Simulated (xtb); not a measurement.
xtb input:

```bash
xtb mol.xyz --gfnff --opt tight --chrg 1 --uhf 0
```
mol.xyz:
```
2

Sn    -0.00000000    -0.00000000    -0.03464737
H      0.00000000     0.00000000     1.73236848
```

### Question
What final total energy does it print?

### Answer
1.29696 Eh (GFN-FF).
